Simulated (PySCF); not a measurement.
A run with a changed setting

The sound run of [Gd(HCOO)2]+ (singlet in the valence; each metal's 4f electrons, 7 of them, lie in its core potential, out of spins and levels) uses PySCF 2.14.0, RKS B3LYP, Gd lcecp-1-SVP with ECP53, O def2-SVP, C def2-SVP, H def2-SVP; non-relativistic Hamiltonian with scalar-relativistic core potentials where named; density fitting; no spin-orbit coupling, grid (50, 194), threshold 1e-8 and 55 cycles at the relaxed geometry. This run, with dm0 from free metal ions and neutral atoms, differs:

```python
mol = gto.M(atom='''
Gd     0.00000    -0.00000     0.00000
O      0.77964     0.77964     1.98820
O     -0.77964    -0.77964     1.98820
C     -0.00000     0.00000     2.63144
H     -0.00000     0.00000     3.73786
O      0.77964    -0.77964    -1.98820
O     -0.77964     0.77964    -1.98820
C      0.00000    -0.00000    -2.63144
H      0.00000    -0.00000    -3.73786''',
    basis={'Gd': 'lcecp-1-SVP', 'O': 'def2-SVP', 'C': 'def2-SVP', 'H': 'def2-SVP'},
    ecp={'Gd': 'lcecp-1-SVP'},
    charge=1, spin=0)
mf = dft.RKS(mol, xc='B3LYP')
mf.grids.atom_grid = (10, 14)  # f atoms: unpruned
mf = mf.density_fit()  # fitting sets: Gd AutoAux, O def2-universal-JKFIT, C def2-universal-JKFIT, H def2-universal-JKFIT
mf.conv_tol = 1e-08; mf.max_cycle = 55
mf.kernel(dm0)
mf.nuc_grad_method().kernel()
```

What was changed, and how did it end?

The integration grid was changed. It converged in 9 cycles, -4.787 eV from the sound run, largest force component 3.53 eV/Å. These settings are unsound on purpose: the numbers aren't the compound's.
```
init E= -414.915415856496
cycle= 1 E= -413.581126451144  delta_E= 1.33  |g|= 1.56  |ddm|= 3.46
cycle= 2 E= -412.128846387416  delta_E= 1.45  |g|= 3.07  |ddm|=  3.5
cycle= 3 E= -414.051662476176  delta_E= -1.92  |g|= 0.165  |ddm|= 2.56
cycle= 4 E= -414.057359317582  delta_E= -0.0057  |g|= 0.0984  |ddm|= 0.402
cycle= 5 E= -414.059974897787  delta_E= -0.00262  |g|= 0.0148  |ddm|= 0.122
...
cycle= 7 E= -414.060029623642  delta_E= -1.13e-06  |g|= 0.000326  |ddm|= 0.00262
cycle= 8 E= -414.060029662233  delta_E= -3.86e-08  |g|= 4.41e-05  |ddm|= 0.000555
cycle= 9 E= -414.060029663133  delta_E= -9e-10  |g|= 5.93e-06  |ddm|= 9.29e-05
Extra cycle  E= -414.060029663145  delta_E= -1.23e-11  |g|= 4.11e-06  |ddm|= 1.05e-05
converged SCF energy = -414.060029663145
```

Run from Python with OMP_NUM_THREADS=2; the lines above give its settings. Where DIIS fails, smearing, a level shift and second-order steps follow.
It took 4.7 s on 2 threads of Arm Neoverse V1 (shared host).

A frequency check found unstable modes (2, the lowest at -28 cm⁻¹), so the relaxed geometry is a saddle point, or these are noise. An lcecp potential fixes the number of 4f electrons, so in runs with it no electron can move into or out of that shell.
